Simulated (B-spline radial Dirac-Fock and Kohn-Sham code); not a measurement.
**Form factor and incoherent scattering function of Er⁴⁸⁺**

System: erbium as Er⁴⁸⁺, [Ar] 3d2.

Model: Dirac-Fock densities. Program: a radial atomic solver. f₀ is the Fourier transform of the spherical electron density, S the Waller-Hartree incoherent function, and s = sin θ/λ. The electron scattering factor follows from the Mott-Bethe formula f_e = 0.023934 Å⁻¹·(Z − f₀)/s².

| s (Å⁻¹) | f₀ | S | f_e (Å) |
| --- | --- | --- | --- |
| 0 | 20.000 | 0.000 | – |
| 0.09 | 19.968 | 0.033 | 141.926 |
| 0.11 | 19.952 | 0.049 | 95.040 |
| 0.13 | 19.933 | 0.068 | 68.073 |
| 0.16 | 19.899 | 0.103 | 44.971 |
| 0.2 | 19.842 | 0.160 | 28.815 |
| 0.24 | 19.773 | 0.230 | 20.039 |
| 0.3 | 19.647 | 0.357 | 12.859 |
| 0.36 | 19.495 | 0.510 | 8.958 |
| 0.44 | 19.252 | 0.751 | 6.026 |
| 0.54 | 18.890 | 1.108 | 4.031 |
| 0.65 | 18.422 | 1.563 | 2.809 |
| 0.8 | 17.683 | 2.265 | 1.882 |
| 0.97 | 16.736 | 3.142 | 1.304 |
| 1.18 | 15.462 | 4.280 | 0.903 |
| 1.44 | 13.828 | 5.686 | 0.625 |
| 1.76 | 11.895 | 7.296 | 0.434 |
| 2.15 | 9.861 | 8.989 | 0.301 |
| 2.62 | 8.022 | 10.631 | 0.209 |
| 3.19 | 6.591 | 12.149 | 0.144 |
| 3.89 | 5.557 | 13.542 | 0.099 |
| 4.75 | 4.673 | 14.848 | 0.067 |
| 5.79 | 3.709 | 16.058 | 0.046 |

f₀ starts at the number of electrons, 20, and has fallen to half at s ≈ 2.12 Å⁻¹. The sum of ⟨r²⟩ over the electrons is 0.5392 bohr². For an ion f_e diverges as s goes to zero, because of the net charge.

Values without a named source are computed, but for edge energies of neutral atoms, which are taken from tables.
